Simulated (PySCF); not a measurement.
**Finite-field polarisability of N⁺ (nitrogen, charge +1)**

[He] 2s2 2p2, high-spin 3P determinant. Calculation: PySCF 2.14, in aug-cc-pVDZ-DK (4s3p2d, 23 functions); scalar relativity by spin-free X2C-1e. Frozen: 1s2. Energy changes in a uniform field (μhartree):

```
axis  F (au)        HF       MP2      CCSD   CCSD(T)
   x  0.0071  -101.074   -92.820   -92.279   -92.531
   x  0.0142  -404.278  -371.345  -369.147  -370.149
   y  0.0072  -101.229   -97.612   -95.602   -95.720
   y  0.0144  -404.940  -390.499  -382.463  -382.937
```

By symmetry the remaining axis equals y.

Derive α along x at CCSD(T) from the two fields.

With ΔE = −αF²/2 − γF⁴/24, α = −(16 ΔE(F) − ΔE(2F))/(6F²) = 3.671 bohr³.

And the mean polarisability at each level?

The components xx, yy, zz at CCSD(T) are 3.671, 3.693, 3.693, the third axis being equal by symmetry to one of the two computed. Means: HF 3.940, MP2 3.738, CCSD 3.679, CCSD(T) 3.685 bohr³.

A double-zeta set is small for polarisabilities.
